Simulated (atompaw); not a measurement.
## What one change does to a pseudopotential (radium (Ra), PAW (atompaw))

Ra (Z = 88), PAW, made with atompaw 4.2.0.5 (LDA (PW92), scalar-relativistic). Core [Xe] 4f14 5d10, reference 6s2 6p6 6d0 7s2 7p0. Waves: 6s (bound); 7s (bound); 6p (bound); 7p (bound, empty); 6d (bound, empty); 6d channel at 1 Ry. Local part: troulliermartins scheme with l = 3 at 0 Ry, radius 2.15 bohr. Core correction: smooth core density matched at 1.65 bohr. Augmentation charge: sinc compensation charge, radius 2.80 bohr; PAW radius 3.00 bohr; waves and projectors: bloechl.

Change: waves 6s (bound): rc 1.90 bohr; 7s (bound): rc 3.00 bohr; 6p (bound): rc 3.00 bohr; 7p (bound): rc 3.00 bohr; 6d (bound): rc 3.00 bohr; 6d channel at 1 Ry: rc 3.00 bohr; augmentation sinc compensation charge, radius 2.80 bohr; PAW radius 3.00 bohr; waves and projectors: custom polynom2 7 10 vanderbiltortho.

Cutoffs: the cutoffs (Ry, on a coarse ladder) from which the occupation-weighted sum of valence levels, in a spherical-Bessel basis at the reference potential, stays within 10 and 1 mRy of its value at 400 Ry; they do not see the model core or the augmentation charge, which bear on the density cutoff.

Q: What does the change do?

A: The potential gets softer (70 Ry and 90 Ry → 30 Ry and 35 Ry); the bound ghosts move from d, p, s to p, s; the range in which the d phases agree narrows (upper end 3.3 → 2.1).

| quantity | base | changed |
| --- | --- | --- |
| cutoff, loose | 70 Ry | 30 Ry |
| cutoff, tight | 90 Ry | 35 Ry |
| loose cutoff by channel (10 mRy a level) | s 60 Ry, p 35 Ry | s 8 Ry, p 10 Ry |
| bound ghosts | s, p, d | s, p |
| s: phases at 3.02 bohr within 0.05 rad from the reference energy up to (Ry; the scan ends near 5) | 0.3 | 0.4 |
| p: phases at 3.02 bohr within 0.05 rad from the reference energy up to (Ry; the scan ends near 5) | 1.2 | 1.5 |
| d: phases at 3.02 bohr within 0.05 rad from the reference energy up to (Ry; the scan ends near 5) | 3.3 | 2.1 |
| lowest overlap eigenvalue by channel | s 0.00, p 0.04, d 0.01 | s 0.41, p 0.83, d 0.89 |

 A true bound ghost makes a file unfit for plane-wave use even where its test errors are small: the radial tests pick states by their node count and pass the ghost by. The cutoffs see the waves, projectors and local potential, not the compensation charge or the core.

Of two timed runs behind this, the shorter needed 9.7 s of wall time and the longer 9.9 s, on one thread (processor not recorded).
